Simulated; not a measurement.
Reactions of H4S2Si (`S[SiH2]S`).

Gas-phase electronic energies from the program, PBE0-D4/def2-TZVP geometries. CBS: MP2 limit from def2 TZ/QZ plus the TZ coupled-cluster correction, frozen cores. This one scheme is used for every species. DFT in def2-TZVPP. B3LYP here is the variant with VWN-RPA as its local correlation; programs differ in this. One conformer a species, not always the lowest.

| reaction | CCSD(T)/CBS(def2) (kJ/mol) |
| --- | --- |
| `S[SiH2]S` + H₂O → `O[SiH2]S` + H₂S | ? |
| `S[SiH2]S` + `OCS` → `SCO[SiH2]S` + H₂S | ? |
| `S[SiH2]S` + `FC[SiH3]` → `FC([SiH3])[SiH2]S` + H₂S | 65 |
| `S[SiH2]S` + `N[SiH3]` → `[SiH3]N[SiH2]S` + H₂S | -11 |
| `S[SiH2]S` + dimethylamine → `CN(C)[SiH2]S` + H₂S | -3 |
| `S[SiH2]S` + `OBCCO` → `OCC[SiH2]S` + `OBS` | -14 |
| `S[SiH2]S` + `CCl` → `S[SiH2]CCl` + H₂S | 62 |
| `S[SiH2]S` + `BO` → `BO[SiH2]S` + H₂S | ? |
| `S[SiH2]S` + `O[SiH](F)[SiH3]` → `O[SiH](F)[SiH2]S` + `[SiH3]S` | 2 |
| `S[SiH2]S` + `OCO` → `OCO[SiH2]S` + H₂S | -40 |

Question: Fill in the missing values. (Estimate.)

Answer: the program gave: `S[SiH2]S` + H₂O → `O[SiH2]S` + H₂S: -38.4 kJ/mol; `S[SiH2]S` + `OCS` → `SCO[SiH2]S` + H₂S: -49.7 kJ/mol; `S[SiH2]S` + `BO` → `BO[SiH2]S` + H₂S: -32.1 kJ/mol.

Largest T1 diagnostic: 0.014, for `BO`.

Wall times of runs on species here (3 to 14 atoms): PBE0-D4/def2-TZVPP single point (24 runs), 0.2 to 4.8 s each; CCSD(T)/def2-TZVPP single point (24 runs), 0.3 s to 14 min each. They ran on 2 to 4 threads of various AMD EPYC, Arm Neoverse and Intel Xeon processors (where recorded). Some hosts were shared with other jobs. The program was a development build.
